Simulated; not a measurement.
Program: an electronic-structure code. Geometries: PBE0-D4/def2-TZVP. ΔE: electronic, gas phase. CBS: MP2 limit from def2 TZ/QZ plus the TZ coupled-cluster correction, frozen cores. This one scheme is used for every species. Functionals use def2-TZVPP. B3LYP here is the variant with VWN-RPA as its local correlation; programs differ in this. Each species was taken in one conformer, which may not be the lowest.

Reaction (ligand exchange at the Si–N bond): `C[SiH](N)C=N` + H–F → `C[SiH](F)C=N` + NH₃

| level | ΔE (kcal/mol) |
| --- | --- |
| B3LYP-D4 | -21.0 |
| ωB97M-V | -20.7 |
| B2PLYP | -21.8 |
| r2SCAN | -21.9 |
| B3LYP | -22.8 |
| CCSD/def2-TZVPP | -20.8 |
| HF/def2-QZVPP | -24.4 |
| CCSD/CBS(def2) | -20.5 |

(1) What does CCSD(T)/CBS give? (Best estimate.)

Largest T1 diagnostic among the species: 0.012.

## Answers

(1) The program gave: -20.0 kcal/mol. The listed levels differ from it by -1.0, -0.7, -1.8, -1.9, -2.8, -0.8, -4.4, -0.5 kcal/mol.

In def2-TZVPP, CCSD(T) changes the Hartree–Fock value by +3.9 kcal/mol (the triples alone add +0.5 kcal/mol) and MP2 changes it by +4.7 kcal/mol. The D4 term adds +1.8 kcal/mol with B3LYP and +1.0 kcal/mol with PBE0; it sums over pairs of atoms, weighted by their polarisabilities, and B3LYP, whose exchange is more repulsive, gets the larger term.

CCSD(T)/CBS has its own doubt, a few kJ/mol and more with outer-core shells, so smaller differences from it don't rank the levels.

Wall-clock times of runs on species here (2 to 13 atoms): B97M-V/def2-TZVPP single point (3 runs), 0.45 to 8.5 s each; CCSD(T)/def2-TZVPP single point (4 runs), 0.25 s to 3.3 min each. They ran on 2 to 4 threads of various AMD EPYC and Arm Neoverse processors (where recorded). Some hosts were shared, and the program was a development build.
